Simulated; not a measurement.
`BC(C)(F)Cl` + `CC[SiH2]F` → `B[SiH](F)CC` + `CC(F)Cl`  (formal exchange of groups at a B–C bond)

Gas-phase electronic energies from the program, PBE0-D4/def2-TZVP geometries. CCSD(T)/CBS is the MP2 limit (def2-TZVPP, def2-QZVPP) plus CCSD(T) − MP2 in def2-TZVPP, frozen cores. This one scheme is used for every species. DFT in def2-TZVPP. Each species was taken in one conformer, which may not be the lowest. Close contacts that the SMILES don't draw, and that count in the energies: Cl···B 2.08 Å in `BC(C)(F)Cl`.

```tsv
species	ωB97X-V energy (Eh)
`BC(C)(F)Cl`	-664.06161
`CC[SiH2]F`	-469.81250
`B[SiH](F)CC`	-495.22974
`CC(F)Cl`	-638.63043
```

**Question.** Work out ΔE.

**Answer.** ΔE = (-495.22974) + (-638.63043) − (-664.06161) − (-469.81250) = 0.01394 Eh = +8.7 kcal/mol. CCSD(T)/CBS gives +9.4 kcal/mol.

Largest T1 diagnostic among the species: 0.012.

In def2-TZVPP, CCSD(T) changes the Hartree–Fock value by +6.4 kcal/mol (the triples alone add +1.8 kcal/mol) and MP2 changes it by +8.3 kcal/mol. From PBE to PBE0 (25 % exact exchange), in def2-TZVPP and without D4, ΔE moves by −1.7 kcal/mol.

Wall times of runs on species here: PBE0-D4/def2-TZVP vibrational analysis (3 runs), 86 s to 2.3 min each. They ran on 2 to 4 threads of AMD EPYC 7R13 (where recorded), plus one NVIDIA H100 GPU for one of the runs. Some shared hosts and GPUs; development build.
